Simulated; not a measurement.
Results of a calculation; reference values are marked as such.
All-electron atom: Ac77+ in [Ne] 3s2.

Code: a radial shooting solver on a logarithmic mesh with Libxc functionals. Model: Dirac Kohn-Sham, relativistic LDA (MacDonald-Vosko exchange, VWN5 correlation), spin-unpolarised, spherical densities, finite nucleus; Fermi nuclear charge, rms radius 5.6697 fm.

Energy parts (eV):
| part | energy |
|---|---|
| total | -478300.65 |
| kinetic | 603655.59 |
| electron-nucleus | -1111560.46 |
| Hartree | 33033.42 |
| exchange-correlation | -3429.20 |

Orbitals (lengths in bohr, moments of r in powers of bohr; <r^-3> diverges for s and p1/2; r(max) is where P^2 peaks):
orbital  occ.  eigenvalue (eV)  <1/r>    r(max)       <r^4>  <r^-3>  small-component weight
1s1/2       2        -113499.3  115.0  0.008666   2.370e-07       -                1.17e-01
2s1/2       2        -26701.85  29.29   0.05095  0.00003074       -                2.81e-02
2p1/2       2        -26122.30  29.18   0.03658  0.00001753       -                2.81e-02
2p3/2       4        -22824.45  22.18   0.04493  0.00003064   32080                2.43e-02
3s1/2       2        -10959.56  11.70    0.1371   0.0008214       -                1.13e-02

The highest occupied level is 3s1/2 at -10959.6 eV. The density falls to 0.001 e/bohr^3 at r = 0.43 bohr. The electron density at the nucleus is 4.741e+06 e/bohr^3.

Cost: the calculation behind this took 0.03 s (wall time) on one thread (processor not recorded).
